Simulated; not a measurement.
Results of a calculation; reference values are marked as such.
Fm LIX, configuration [Kr] 4d6 (the NIST ground configuration).

Level of theory: Dirac Kohn-Sham, PBE, spin-unpolarised, spherical densities, point nucleus; open shells are shared between the two j in proportion to 2j + 1 (a radial shooting solver on a logarithmic mesh with Libxc functionals).

Energy parts (hartree):
| part | energy |
|---|---|
| total | -32308.3759 |
| kinetic | 42641.1351 |
| electron-nucleus | -80645.4047 |
| Hartree | 6122.5893 |
| exchange-correlation | -426.6957 |

Orbitals (lengths in bohr, moments of r in powers of bohr; <r^-3> diverges for s and p1/2; r(90%) holds 90 % of the orbital's charge):
orbital	occ.	eigenvalue (hartree)	<r>	r(90%)	<r^4>	<r^-3>
1s1/2	2	-5357.951	0.01196	0.0224	1.230e-07	-
2s1/2	2	-1129.224	0.04934	0.0787	0.00001591	-
2p1/2	2	-1095.095	0.03947	0.0676	8.872e-06	-
2p3/2	4	-879.7212	0.05086	0.0828	0.00001960	48100
3s1/2	2	-376.9493	0.1280	0.189	0.0005423	-
3p1/2	2	-361.9444	0.1196	0.182	0.0004517	-
3p3/2	4	-310.0116	0.1391	0.208	0.0007840	12760
3d3/2	4	-287.9337	0.1192	0.185	0.0004786	2284
3d5/2	6	-277.9029	0.1248	0.192	0.0005558	1670
4s1/2	2	-172.7224	0.2600	0.370	0.008162	-
4p1/2	2	-165.9722	0.2551	0.367	0.007840	-
4p3/2	4	-148.9068	0.2844	0.407	0.01187	4381
4d3/2	2.4	-139.0043	0.2714	0.396	0.01047	787.0
4d5/2	3.6	-135.6877	0.2791	0.406	0.01160	564.4
5s1/2	0	-98.22869	0.4487	0.624	0.06818	-
5p1/2	0	-94.95967	0.4482	0.627	0.06911	-
5p3/2	0	-87.59574	0.4865	0.678	0.09509	1942

The highest occupied level is 4d5/2 at -3692.3 eV. Summed over all electrons, <r^2> = 1.552 bohr^2, which gives a Langevin (diamagnetic) susceptibility term of -1.23 x 10^-6 cm^3/mol.

Cost: the run behind this took 0.12 s (wall time) on one thread (processor not recorded).
